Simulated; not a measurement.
Consider the cleavage of the Si–In bond: `N[SiH2][InH2]` + `CCO` → `CCO[SiH2]N` + `[InH3]`.

Isolated molecules relaxed with PBE0-D4/def2-TZVP; ΔE leaves out vibrations. CBS: MP2 limit from def2 TZ/QZ plus the TZ coupled-cluster correction, frozen cores. DFT in def2-TZVPP. B3LYP here is the variant with VWN-RPA as its local correlation; programs differ in this. def2 core potentials past Kr. For In outer-core shells are correlated without core-valence functions, which leaves a few kJ/mol of doubt a bond. Each species was taken in one conformer, which may not be the lowest.

`N[SiH2][InH2]`:

Z-matrix (Å, degrees):
```
Si
In 1 2.572
N 1 1.729 2 109.0
H 1 1.501 2 108.8 3 -126.2
H 1 1.491 2 111.6 3 118.5
H 2 1.735 1 120.6 3 20.5
H 2 1.730 1 122.7 3 -160.1
H 3 1.008 1 120.1 2 176.6
H 3 1.007 1 119.3 2 -40.9
```

`CCO`:

```xyz
9

C     0.714   -0.541    0.180
C    -0.243    0.464   -0.424
O    -1.578    0.273   -0.004
H     1.726   -0.394   -0.206
H     0.398   -1.560   -0.053
H     0.757   -0.437    1.269
H    -0.262    0.362   -1.512
H     0.093    1.487   -0.203
H    -1.605    0.344    0.954
```

`CCO[SiH2]N`:

Cartesian coordinates in Å:
```
C 1.236 -1.854 0.785
C 0.614 -0.805 -0.102
O 0.102 0.243 0.694
Si -0.502 1.636 0.061
N -1.888 1.492 -0.924
H 0.494 -2.256 1.478
H 2.052 -1.425 1.370
H 1.633 -2.676 0.185
H -0.194 -1.245 -0.701
H 1.363 -0.412 -0.805
H -0.826 2.441 1.258
H 0.530 2.259 -0.813
H -2.789 1.226 -0.566
H -1.826 1.376 -1.921
```

`[InH3]`:

Z-matrix (Å, degrees):
```
In
H 1 1.724
H 1 1.724 2 120.0
H 1 1.724 2 120.0 3 -180.0
```

| species | B3LYP-D4 energy (Eh) |
| --- | --- |
| `N[SiH2][InH2]` | -538.12551 |
| `CCO` | -155.11881 |
| `CCO[SiH2]N` | -501.31122 |
| `[InH3]` | -191.96836 |

Problem. Work out ΔE.

Solution. ΔE = (-501.31122) + (-191.96836) − (-538.12551) − (-155.11881) = -0.03526 Eh = -92.6 kJ/mol. CCSD(T)/CBS gives -89.0 kJ/mol.

Largest T1 diagnostic among the species: 0.014.

The D4 term adds −3.3 kJ/mol with B3LYP and −2.0 kJ/mol with PBE0; it sums over pairs of atoms, weighted by their polarisabilities, and B3LYP, whose exchange is more repulsive, gets the larger term. In def2-TZVPP, CCSD(T) changes the Hartree–Fock value by +17.6 kJ/mol (the triples alone add +1.4 kJ/mol) and MP2 changes it by +15.4 kJ/mol. From PBE to PBE0 (25 % exact exchange), in def2-TZVPP and without D4, ΔE moves by −6.3 kJ/mol.

Wall times of runs on species here (4 to 14 atoms): PBE0-D4/def2-TZVPP single point (4 runs), 1.1 to 4 s each; B3LYP-D4/def2-TZVPP single point (4 runs), 1.6 to 7 s each; PBE0-D4/def2-TZVP relaxation (4 runs), 6.5 to 72 s each; CCSD(T)/def2-TZVPP single point (4 runs), 3.8 s to 6.5 min each; PBE0-D4/def2-TZVP vibrational analysis (3 runs), 30 to 83 s each. They ran on 2 to 4 threads of Arm Neoverse V1 (where recorded). Some hosts were shared with other jobs. The program was a development build.
